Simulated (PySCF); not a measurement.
# Electron correlation in Ra⁵²⁺ (radium, charge +52)

Starting occupation: [Kr]. All numbers are calculated (PySCF 2.14, X2C-1e with screened-nucleus spin-orbit coupling, Gaussian nucleus, in an uncontracted even-tempered set (18 s from 3.4 bohr⁻², ratio 2.6; 16 p from 4.4 bohr⁻², ratio 2.6; 11 d from 4.4 bohr⁻², ratio 2.6; 5 f from 4.6 bohr⁻², ratio 2.8)). Frozen: [Ar] 3d10; 8 electrons correlated; the 114 highest virtual spinors left out.

MP2 pair energies summed by pair of shells (mhartree):

```tsv
pair	energy	share (%)
4p3/2-4p3/2	-134.27	40.7
4p1/2-4p3/2	-107.97	32.8
4p3/2-4s1/2	-32.12	9.7
4p1/2-4p1/2	-27.42	8.3
4p1/2-4s1/2	-16.22	4.9
4s1/2-4s1/2	-11.51	3.5
```

Total MP2 correlation energy: -329.51 mhartree.

The virtual space was cut to 74 spinors, which keep -325.48 of the -329.51 mhartree of MP2 correlation.

```json
{"level": "CCSD", "correlation energy (mhartree)": "-344.64"}
{"level": "(T)", "correlation energy (mhartree)": "-1.72"}
{"level": "CCSD(T)", "correlation energy (mhartree)": "-346.36"}
```

Diagnostics: T1 = 0.00011, largest double amplitude 0.031.

Cost of the coupled-cluster step: 81 s of wall time on 1 thread of Neoverse-V1 (shared host), for 8 occupied and 74 virtual spinors.

Iterations:

```
Init t2, MP2 energy = -0.32548143240611
CCSD nocc = 8, nmo = 82
Init t2, MP2 energy = -0.32548143240611
Init E_corr(GCCSD) = -0.32548143240611
cycle = 1  E_corr(GCCSD) = -0.342686189589397  dE = -0.0172047572  norm(t1,t2) = 0.00746107
cycle = 2  E_corr(GCCSD) = -0.344370081406667  dE = -0.00168389182  norm(t1,t2) = 0.00122117
cycle = 3  E_corr(GCCSD) = -0.344650169055764  dE = -0.000280087649  norm(t1,t2) = 0.00026829
cycle = 4  E_corr(GCCSD) = -0.344638491998162  dE = 1.16770576e-05  norm(t1,t2) = 1.79248e-05
cycle = 5  E_corr(GCCSD) = -0.344638790390813  dE = -2.98392651e-07  norm(t1,t2) = 1.32983e-06
cycle = 6  E_corr(GCCSD) = -0.344638790047801  dE = 3.43012452e-10  norm(t1,t2) = 8.14921e-08
GCCSD converged
E(GCCSD) = -23000.28417608552  E_corr = -0.3446387900478005
```

At this charge the one-electron X2C treatment keeps the bare 1/r₁₂, with no two-electron picture change or Breit term. The effect here is smaller than on the frozen 1s shell.
